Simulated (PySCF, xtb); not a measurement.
C3H9NSi, SMILES C(=N\C)/[SiH2]C. Other conformers were not sampled.

Harmonic wavenumbers (cm⁻¹) from GFN2-xTB (xtb 6.7.1) at its own minimum, in rising order: 51, 101, 103, 183, 200, 266, 417, 455, 574, 669, 729, 781, 809, 828, 852, 865, 1036, 1079, 1132, 1321, 1369, 1387, 1458, 1471, 1477, 1478, 1719, 2188, 2204, 2750, 2866, 2980, 2996, 3040, 3043, 3046.

Q: What does PBE-D3(BJ)/def2-SVP run with PySCF give at its own minimum? (Estimate from the structure and the level; the computed values follow.)

A: 37, 117, 122, 187, 225, 289, 404, 466, 627, 660, 676, 773, 849, 874, 896, 916, 995, 1085, 1104, 1215, 1281, 1352, 1376, 1379, 1395, 1407, 1665, 2138, 2139, 2824, 2887, 2986, 3007, 3032, 3090, 3092. Paired by order, the mean absolute difference is 40 cm⁻¹ and the zero-point energies are 68.5 and 68.0 kcal/mol.
